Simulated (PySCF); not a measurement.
Isomers of C7H11BO. Method: PySCF 2.14.0, PBE0-D3(BJ)/def2-SVP geometry optimisation, gas phase. One conformer each; no zero-point energy, no entropy. No frequencies were run at this level. Point groups hold within 0.08 Å.

Question: Order them by energy at this level, lowest first, and give relative energies in kcal/mol.
A. `[CH:1]#[C:2][C@@H:3]1[BH:4][CH2:5][CH2:6][C@@H:7]1[O:8][CH3:9]` with C6–C7–O8–C9 176°, C2–C3–B4–C5 -102°, C3–B4–C5–C6 9°, B4–C5–C6–C7 -28°, C5–C6–C7–O8 162°
B. `[CH:1]#[C:2][C@@H:3]1[BH:4][CH2:5][CH2:6][C@H:7]1[O:8][CH3:9]` with C6–C7–O8–C9 -77°, C2–C3–B4–C5 -146°, C3–B4–C5–C6 -11°, B4–C5–C6–C7 30°, C5–C6–C7–O8 -159°
C. `[CH:1]#[C:2][B:3]1[CH2:4][CH2:5][CH2:6][C@H:7]1[O:8][CH3:9]` with C6–C7–O8–C9 -68°, C2–B3–C4–C5 -172°, B3–C4–C5–C6 -30°, C4–C5–C6–C7 40°, C5–C6–C7–O8 -164°
D. `[CH3:1][CH2:2][CH2:3][BH:4][c:5]1[cH:6][cH:7][cH:8][o:9]1` with C1–C2–C3–B4 67°, C2–C3–B4–C5 -158°, C3–B4–C5–C6 -176°
E. `[CH:1]#[C:2][C@H:3]1[CH2:4][CH2:5][CH2:6][B:7]1[O:8][CH3:9]` with C6–B7–O8–C9 4°, C2–C3–C4–C5 79°, C3–C4–C5–C6 42°, C4–C5–C6–B7 -30°, C5–C6–B7–O8 -173°

Answer: D (0.0), E (3.7), C (39.9), A (51.2), B (52.3).

As drawn, the lowest has an aromatic ring, which the highest lacks; the highest has a C≡C bond, which the lowest lacks. Neighbours under 2.5 kcal/mol apart (C#C[C@@H]1BCC[C@@H]1OC and C#C[C@@H]1BCC[C@H]1OC) can change places with a better method, another conformer or zero-point energy. C#C[C@@H]1BCC[C@@H]1OC and C#C[C@@H]1BCC[C@H]1OC are stereoisomers, 1.1 kcal/mol apart in the conformers taken.

| SMILES | E (Eh) | E rel (kcal/mol) | dipole (D) | point group | A, B, C (MHz) |
| --- | --- | --- | --- | --- | --- |
| CCCBc1ccco1 | -372.72545 | 0.0 | 1.61 | C1 | 4748, 712.5, 679.0 |
| C#C[C@H]1CCCB1OC | -372.71959 | 3.7 | 2.24 | C1 | 2104, 1360, 982.8 |
| C#CB1CCC[C@H]1OC | -372.66178 | 39.9 | 0.96 | C1 | 1830, 1435, 836.9 |
| C#C[C@@H]1BCC[C@@H]1OC | -372.64388 | 51.2 | 0.86 | C1 | 2196, 1527, 1115 |
| C#C[C@@H]1BCC[C@H]1OC | -372.64213 | 52.3 | 2.07 | C1 | 1856, 1563, 900.3 |

Q: How do the relative energies change in single points at PBE0/pcSseg-1 (no added dispersion term) on the same geometries?

A: 
| SMILES | PBE0-D3(BJ)/def2-SVP (kcal/mol) | PBE0/pcSseg-1 (kcal/mol) | shift |
| --- | --- | --- | --- |
| CCCBc1ccco1 | 0.0 | 0.0 | 0.0 |
| C#C[C@H]1CCCB1OC | 3.7 | 3.5 | -0.2 |
| C#CB1CCC[C@H]1OC | 39.9 | 38.5 | -1.4 |
| C#C[C@@H]1BCC[C@@H]1OC | 51.2 | 51.3 | +0.1 |
| C#C[C@@H]1BCC[C@H]1OC | 52.3 | 51.4 | -0.9 |

Each column counts from its own lowest isomer. The order is unchanged; the largest shift is 1.4 kcal/mol.

Q: As an exercise, what shares would exp(−E/RT) give at 1000 K from these electronic energies alone (no entropy, no degeneracies)?

A: RT = 1.987 kcal/mol: CCCBc1ccco1 86.4 %, C#C[C@H]1CCCB1OC 13.6 %, C#CB1CCC[C@H]1OC under 0.1 %, C#C[C@@H]1BCC[C@@H]1OC under 0.1 %, C#C[C@@H]1BCC[C@H]1OC under 0.1 %.

Wall-clock times with 20 atoms in the input: PBE0/pcSseg-1 NMR shielding (5 runs), 36 to 85 s each; PBE0-D3(BJ)/def2-SVP geometry optimisation (5 runs), 1.9 to 4.8 min each. They ran on one thread of Arm Neoverse N1 or Arm Neoverse V1. This isn't a like-for-like benchmark. The hosts were shared with other jobs.
